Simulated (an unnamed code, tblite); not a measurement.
Removing and adding an electron: [CuCl(CO)]4 cubane (Cu4C4Cl4O4). Total charge 0; singlet. Geometry: r2SCAN-D4/def2-SVP. The unnamed code, gas phase; energy differences of separate SCF runs; the oxidised species was run as a doublet alone; the reduced species was run as a doublet alone.

```tsv
atom	x (Å)	y (Å)	z (Å)
Cu1	-0.189	1.680	0.928
C2	-0.362	3.261	1.800
O3	-0.468	4.256	2.349
Cl4	0.644	1.653	-1.326
Cu5	1.846	-0.254	-0.496
C6	3.582	-0.499	-0.965
O7	4.672	-0.656	-1.263
Cl8	1.258	-0.017	1.820
Cu9	-0.560	-1.438	1.152
C10	-1.087	-2.790	2.241
O11	-1.418	-3.639	2.928
Cl12	-2.118	0.295	0.569
Cu13	-1.094	0.017	-1.587
C14	-2.133	0.027	-3.075
O15	-2.792	0.030	-4.007
Cl16	0.218	-1.926	-1.067
```

The xTB rows come from tblite. LC-ωPBE has ω = 0.4 bohr⁻¹. Single mean-field runs in def2-TZVP are fitted with def2-universal-jkfit. HOMO above LUMO, or a gap near zero within one spin, warns that the state may not be the lowest or that an electron is smeared out.

```csv
level,−HOMO (eV),vertical IE (eV),−LUMO (eV),vertical EA (eV),HOMO–LUMO gap (eV),IE − EA (eV),remarks
GFN1-xTB,11.71,13.60,9.17,7.25,2.54,6.35,–
GFN2-xTB,10.60,12.69,8.56,6.58,2.04,6.10,–
PBE-D4/def2-TZVP,5.89,–,2.73,0.94,3.16,–,"HOMO above zero (-1 doublet), gap within one spin near zero (-1 doublet)"
PBE0-D4/def2-TZVP,7.34,8.63,1.74,0.49,5.60,8.14,HOMO above zero (-1 doublet)
LC-ωPBE/def2-TZVP,9.83,9.28,-0.65,-0.30,10.49,9.59,–
```

Run but left out: PBE-D4/def2-TZVP (charge +1 doublet: an occupied level 0.01 eV above an empty one).   A HOMO above zero means that the electron is unbound at that level or that self-interaction error raises the level; the energy of removing that electron tells which. Raw xTB energy differences between charge states are shifted by several eV; the methods need an empirical correction for them. Sets without diffuse functions give affinities that are too small. A negative affinity means that the extra electron isn't bound; its size then hangs on the basis.

Wall times with 16 atoms in the input: PBE-D4/def2-TZVP single point in the unnamed code (2 runs), 12 to 15 s each on one NVIDIA H100 GPU, with 2 threads; PBE0-D4/def2-TZVP single point in the unnamed code (3 runs), 6.5 to 18 s each on one NVIDIA H100 GPU, with 2 threads; LC-wPBE/def2-TZVP single point in the unnamed code (3 runs), 14 to 30 s each on one NVIDIA H100 GPU, with 2 threads. They ran on 2 threads of AMD EPYC 7R13, plus one NVIDIA H100 GPU. Each time covers all that its run computed. The hosts and some GPUs were shared with other jobs. The unnamed code was a development build.
